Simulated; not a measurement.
Problem. These are the eigenvalues of the occupied orbitals of an atom or ion with whole-number occupations (hartree). Calculated with a radial shooting solver on a logarithmic mesh with Libxc functionals: scalar-relativistic Kohn-Sham, PBE, spin-polarised, spherical densities, finite nucleus; Fermi nuclear charge, rms radius of each element as measured or else 0.836 A^(1/3) + 0.57 fm.

orbital  eigenvalue
1s        -4854.129
2s        -927.4246
2p        -755.9370
3s        -238.9116
3p        -191.8814
3d        -154.2614
4s        -63.50452
4p        -48.16900
4d        -33.85211
4f        -19.10056
5s        -15.22457
5p        -10.35888
5d         -5.53896
6s         -3.02243
6p         -1.85816
5f         -1.16921

Which element is it, and in what charge state? The configuration may be excited.

Solution. Z = 97, berkelium, charge +3: Bk3+ in [Rn] 5f(up 4, down 4). The list shows which subshells hold electrons but not how many an open one holds; the 1s level, -4854.1 hartree, gives Z - s = 98.5 by -(Z - s)^2/2, which with screening and relativity narrows Z to a few neighbours, and the depths of the outer levels then fix element, charge and occupations together.

Timing: the calculation behind this took 0.25 s on one thread (processor not recorded).
